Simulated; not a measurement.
Reactions of `C[Si](F)(S)Cl`.

Gas-phase electronic energies from the program, PBE0-D4/def2-TZVP geometries. CCSD(T)/CBS is the MP2 limit (def2-TZVPP, def2-QZVPP) plus CCSD(T) − MP2 in def2-TZVPP, frozen cores. This one scheme is used for every species. DFT in def2-TZVPP. For Ge outer-core shells are correlated without core-valence functions, which leaves a few kJ/mol of doubt a bond. Scalar relativity is left out up to krypton. Each species was taken in one conformer, which may not be the lowest.

```tsv
reaction	PBE-D4 (kcal/mol)	PBE0-D4 (kcal/mol)
`C[Si](F)(S)Cl` + CH₃OH → `CO[Si](F)(S)Cl` + CH₄	-23.6	-24.2
`C[Si](F)(S)Cl` + `[OH][Ge]([OH])([SH])[Cl]` → `C[Si](F)(S)S` + `[OH][Ge]([OH])([Cl])[Cl]`	4.1	3.8
`C[Si](F)(S)Cl` + CH₄ → `C[Si](C)(F)S` + HCl	25.5	25.6
`C[Si](F)(S)Cl` + ethanol → `CCO[Si](C)(F)Cl` + H₂S	-11.3	-12.4
```

(1) Give the CCSD(T)/CBS values in the same order. (Estimate.)

Largest T1 diagnostic: 0.011, for `[OH][Ge]([OH])([SH])[Cl]`.

Answers

(1) The program gave: -25.9, 4.3, 25.4, -14.8 kcal/mol.

Wall-clock times of runs on species here: PBE0-D4/def2-TZVP vibrational analysis (9 runs), 1.5 s to 3.5 min each. They ran on 2 to 4 threads of Arm Neoverse V1 (where recorded). Some shared hosts; development build.
